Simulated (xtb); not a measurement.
C₆H₇, charge +1, singlet, geometry from GFN2-xTB (a state made from the parent by changing its charge); GFN1-xTB with ALPB(chcl3) (xtb).

Here is a job for xtb.
```
$ xtb mol.xyz --gfn 1 --chrg 1 --alpb chcl3 --json

# file mol.xyz
13

C     -0.01515903    -1.21919119    -0.24620081
C      1.22176268    -0.94216196    -0.24474904
C      1.29338382     0.57718316    -0.19479890
C      0.24647538     1.28980862     0.18217952
C     -1.07919537     0.70105320     0.52124576
C     -1.31864262    -0.71740437    -0.14373502
H      2.13142724    -1.50738160    -0.28876970
H      2.26012098     0.96916819    -0.46559405
H      0.34344149     2.35908445     0.32018135
H     -1.89358271     1.33284049     0.16184182
H     -1.16426677     0.65055858     1.61181948
H     -1.81210227    -0.65192459    -1.11806823
H     -1.95678691    -1.28807024     0.53494007
```

Question: What does xtb print? Leave out banner, timings and long lists.

Answer: 
```
   ID    Z sym.   atoms
    1    6 C      1-6
    2    1 H      7-13

           -------------------------------------------------
          |                Calculation Setup                |
           -------------------------------------------------

           -------------------------------------------------
          |                 G F N 1 - x T B                 |
           -------------------------------------------------

      * Solvation model:               ALPB
        Solvent                        chcl3
        Parameter file                 internal GFN1-xTB/ALPB
        Dielectric constant                4.8100E+00
        Reference state                gsolv [1 M gas/solution]
        Free energy shift                  2.8899E-03 Eh       1.8134E+00 kcal/mol
        Temperature                        2.9815E+02 K
        Density                            1.4900E+00 kg/L
        Solvent mass                       1.1938E+02 g/mol
        Interaction kernel             P16
        Born radius scaling (c1)           1.4984E+00
        Born radii integrator          GBOBC
        Born offset                        0.0000E+00 a0       0.0000E+00 AA
        H-bond correction              false
        Ion screening                  false
        Surface tension                    1.0000E-05 Eh       1.5569E+01 dyn/cm
        Grid points                               230 per atom

          ...................................................
          :                      SETUP                      :
          :.................................................:
          :  # basis functions                  38          :
          :  # atomic orbitals                  38          :
          :  # shells                           26          :
          :  # electrons                        30          :
          :  # halogen bonds                     0          :
          :  max. iterations                   250          :
          :  Hamiltonian                  GFN1-xTB          :
          :  restarted?                      false          :
          :  GBSA solvation                   true          :
          :  PC potential                    false          :
          :  electronic temp.          300.0000000     K    :
          :  accuracy                    1.0000000          :
          :  -> integral cutoff          0.2500000E+02      :
          :  -> integral neglect         0.1000000E-07      :
          :  -> SCF convergence          0.1000000E-05 Eh   :
          :  -> wf. convergence          0.2000000E-04 e    :
          :  Broyden damping             0.4000000          :
          :  net charge                          1          :
          :  unpaired electrons                  0          :
          ...................................................

 iter      E             dE          RMSdq      gap      omega  full diag
   1    -16.1893612 -0.161894E+02  0.880E+00    2.32       0.0  T
   2    -16.2288057 -0.394445E-01  0.521E+00    1.57       1.0  T
   3    -16.2085967  0.202090E-01  0.204E+00    2.26       1.0  T
   4    -16.2367576 -0.281609E-01  0.185E-01    1.80       1.0  T
   5    -16.2369616 -0.204054E-03  0.308E-02    1.78       1.0  T
   6    -16.2369715 -0.991645E-05  0.507E-03    1.79       5.5  T
   7    -16.2369717 -0.148590E-06  0.192E-03    1.79      14.5  T
   8    -16.2369717 -0.109777E-07  0.444E-04    1.79      62.4  T
   9    -16.2369717 -0.115957E-09  0.166E-04    1.79     166.8  T
  10    -16.2369717 -0.737046E-10  0.407E-05    1.79     680.7  T

   *** convergence criteria satisfied after 10 iterations ***

         :::::::::::::::::::::::::::::::::::::::::::::::::::::
         ::                     SUMMARY                     ::
         :::::::::::::::::::::::::::::::::::::::::::::::::::::
         :: total energy             -15.933987086375 Eh    ::
         :: total w/o Gsasa/hb       -15.927762745752 Eh    ::
         :: gradient norm              0.010560815640 Eh/a0 ::
         :: HOMO-LUMO gap              1.786259549892 eV    ::
         ::.................................................::
         :: SCC energy               -16.236971701243 Eh    ::
         :: -> electrostatic           0.113032047527 Eh    ::
         :: -> Gsolv                  -0.072147814967 Eh    ::
         ::    -> Gelec               -0.065923474344 Eh    ::
         ::    -> Gsasa               -0.009114193373 Eh    ::
         ::    -> Ghb                  0.000000000000 Eh    ::
         ::    -> Gshift               0.002889852750 Eh    ::
         :: repulsion energy           0.307945126319 Eh    ::
         :: dispersion energy         -0.004960511451 Eh    ::
         :: halogen bond corr.         0.000000000000 Eh    ::
         :: add. restraining           0.000000000000 Eh    ::
         :: total charge               1.000000000000 e     ::
         :::::::::::::::::::::::::::::::::::::::::::::::::::::

           -------------------------------------------------
          |                Property Printout                |
           -------------------------------------------------

    * Orbital Energies and Occupations

         #    Occupation            Energy/Eh            Energy/eV
      -------------------------------------------------------------
         1        2.0000           -0.7670178             -20.8716
       ...           ...                  ...                  ...
         3        2.0000           -0.7304704             -19.8771
         4        2.0000           -0.7061084             -19.2142
         5        2.0000           -0.6867277             -18.6868
         6        2.0000           -0.6579466             -17.9036
         7        2.0000           -0.6469563             -17.6046
         8        2.0000           -0.6262685             -17.0416
         9        2.0000           -0.6256645             -17.0252
        10        2.0000           -0.6013517             -16.3636
        11        2.0000           -0.5898923             -16.0518
        12        2.0000           -0.5740919             -15.6218
        13        2.0000           -0.5676187             -15.4457
        14        2.0000           -0.5583759             -15.1942
        15        2.0000           -0.5003386             -13.6149 (HOMO)
        16                         -0.4346947             -11.8286 (LUMO)
        17                         -0.3573372              -9.7236
        18                         -0.2771727              -7.5423
        19                         -0.1860808              -5.0635
        20                         -0.1729130              -4.7052
        21                         -0.1661765              -4.5219
        22                         -0.1544285              -4.2022
        23                         -0.1457525              -3.9661
        24                         -0.1316131              -3.5814
        25                         -0.1108284              -3.0158
        26                         -0.0575449              -1.5659
       ...                                ...                  ...
        38                          0.8053790              21.9155
      -------------------------------------------------------------
                  HL-Gap            0.0656438 Eh            1.7863 eV
             Fermi-level           -0.4683681 Eh          -12.7449 eV

  Mulliken/CM5 charges         n(s)   n(p)   n(d)
     1C     0.18396  0.17127   1.200  2.616  0.000
     2C     0.02302 -0.03094   1.076  2.901  0.000
     3C     0.01953 -0.03729   1.079  2.902  0.000
     4C    -0.00435 -0.06462   1.077  2.928  0.000
     5C    -0.00836 -0.11240   1.056  2.953  0.000
     6C    -0.01675 -0.11809   1.041  2.976  0.000
     7H     0.14155  0.19787   0.858  0.000  0.000
     8H     0.11097  0.16739   0.889  0.000  0.000
     9H     0.11256  0.16876   0.887  0.000  0.000
    10H     0.10646  0.16158   0.894  0.000  0.000
    11H     0.09499  0.14997   0.905  0.000  0.000
    12H     0.10641  0.16132   0.894  0.000  0.000
    13H     0.13002  0.18518   0.870  0.000  0.000

Wiberg/Mayer (AO) data.
largest (>0.10) Wiberg bond orders for each atom

 ---------------------------------------------------------------------------
     #   Z sym  total        # sym  WBO       # sym  WBO       # sym  WBO
 ---------------------------------------------------------------------------
     1   6 C    3.752 --     2 C    2.080     6 C    1.214     3 C    0.148
                             5 C    0.105
     2   6 C    3.973 --     1 C    2.080     7 H    0.930     3 C    0.842
     3   6 C    3.942 --     4 C    1.902     8 H    0.940     2 C    0.842
                             1 C    0.148
     4   6 C    3.988 --     3 C    1.902     5 C    1.044     9 H    0.932
     5   6 C    3.967 --     4 C    1.044    11 H    0.952    10 H    0.940
                             6 C    0.841     1 C    0.105
     6   6 C    3.979 --     1 C    1.214    12 H    0.939    13 H    0.911
                             5 C    0.841
     7   1 H    0.978 --     2 C    0.930
     8   1 H    0.988 --     3 C    0.940
     9   1 H    0.987 --     4 C    0.932
    10   1 H    0.993 --     5 C    0.940
    11   1 H    0.993 --     5 C    0.952
    12   1 H    0.993 --     6 C    0.939
    13   1 H    0.987 --     6 C    0.911
 ---------------------------------------------------------------------------

Topologies differ in total number of bonds
Writing topology from bond orders to xtbtopo.mol

 dipole moment from electron density (au)
     X       Y       Z
  -0.1841  -0.3721   0.0034  total (Debye):    1.055

           -------------------------------------------------
          | TOTAL ENERGY              -15.933987086375 Eh   |
          | GRADIENT NORM               0.010560815640 Eh/α |
          | HOMO-LUMO GAP               1.786259549892 eV   |
           -------------------------------------------------

normal termination of xtb
```
